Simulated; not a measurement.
Consider the cleavage of the Si–Sn bond: `C[SiH2][SnH2][F]` + `N[SiH2]F` → `C[SiH2]N[SiH2]F` + `[F][SnH3]`.

Computed with an electronic-structure code on PBE0-D4/def2-TZVP structures; ΔE is electronic, products minus reactants. CCSD(T)/CBS is the MP2 limit (def2-TZVPP, def2-QZVPP) plus CCSD(T) − MP2 in def2-TZVPP, frozen cores. Functionals use def2-TZVPP. B3LYP here is the variant with VWN-RPA as its local correlation; programs differ in this. Elements past krypton have def2 core potentials. For Sn outer-core shells are correlated without core-valence functions, which leaves a few kJ/mol of doubt a bond. One conformer a species, not always the lowest.

`C[SiH2][SnH2][F]`:

Z-matrix (Å, degrees):
```
C
Si 1 1.871
H 1 1.092 2 110.2
H 1 1.092 2 110.6 3 120.1
H 1 1.092 2 110.9 3 -119.7
Sn 2 2.567 1 109.3 3 56.0
H 2 1.487 1 111.5 3 -63.0
H 2 1.489 1 111.8 3 175.9
F 6 1.940 2 102.5 1 -43.1
H 6 1.711 2 116.7 1 68.9
H 6 1.709 2 118.1 1 -156.4
```

`N[SiH2]F`:

```xyz
7

N     0.389    0.192    0.953
Si   -0.221   -0.234   -0.570
F    -0.718    1.003   -1.462
H     1.313    0.576    1.069
H    -0.215    0.434    1.721
H    -1.411   -1.091   -0.370
H     0.863   -0.879   -1.342
```

`C[SiH2]N[SiH2]F`:

```xyz
13

C    -0.852   -1.579   -1.166
Si   -1.050   -0.242    0.117
N     0.446    0.169    0.901
Si    1.405    1.560    0.675
F     2.411    1.418   -0.566
H    -0.150   -1.268   -1.944
H    -0.476   -2.502   -0.718
H    -1.812   -1.804   -1.638
H    -2.033   -0.693    1.141
H    -1.532    1.017   -0.509
H     0.858   -0.554    1.475
H     2.257    1.770    1.868
H     0.529    2.710    0.365
```

`[F][SnH3]`:

Z-matrix (Å, degrees):
```
Sn
F 1 1.926
H 1 1.701 2 104.7
H 1 1.701 2 104.7 3 -120.0
H 1 1.701 2 104.7 3 120.0
```

| level | ΔE (kJ/mol) |
| --- | --- |
| B3LYP-D4 | -26.6 |
| PBE | -11.1 |
| HF/def2-QZVPP | -44.5 |
| MP2/def2-QZVPP | -30.2 |

(1) What does CCSD(T)/CBS give? (Estimate.)

Largest T1 diagnostic among the species: 0.014.

Answers

(1) The calculation gave: -26.5 kJ/mol. The listed levels differ from it by -0.1, 15.4, -18.0, -3.7 kJ/mol.

From PBE to PBE0 (25 % exact exchange), in def2-TZVPP and without D4, ΔE moves by −6.5 kJ/mol. In def2-TZVPP, CCSD(T) changes the Hartree–Fock value by +10.2 kJ/mol (the triples alone add +1.0 kJ/mol) and MP2 changes it by +9.7 kJ/mol.

CCSD(T)/CBS has its own doubt, a few kJ/mol and more with outer-core shells, so smaller differences from it don't rank the levels.

Wall-clock times of runs on species here (5 to 13 atoms): PBE0-D4/def2-TZVPP single point (4 runs), 0.85 to 3.9 s each on 2 to 4 threads; B3LYP-D4/def2-TZVPP single point (4 runs), 1.2 to 6.5 s each on 2 to 4 threads; MP2/def2-QZVPP single point (4 runs), 3.6 to 31 s each on 2 to 4 threads; PBE0-D4/def2-TZVP relaxation (4 runs), 4.6 to 47 s each on 2 to 4 threads; PBE0-D4/def2-TZVP vibrational analysis (2 runs), 22 to 43 s each on 2 threads; CCSD(T)/def2-TZVPP single point (4 runs), 7.5 s to 4.8 min each on 2 to 4 threads. They ran on AMD EPYC 9R45 or Arm Neoverse V1 (where recorded). Some hosts were shared with other jobs. The program was a development build.
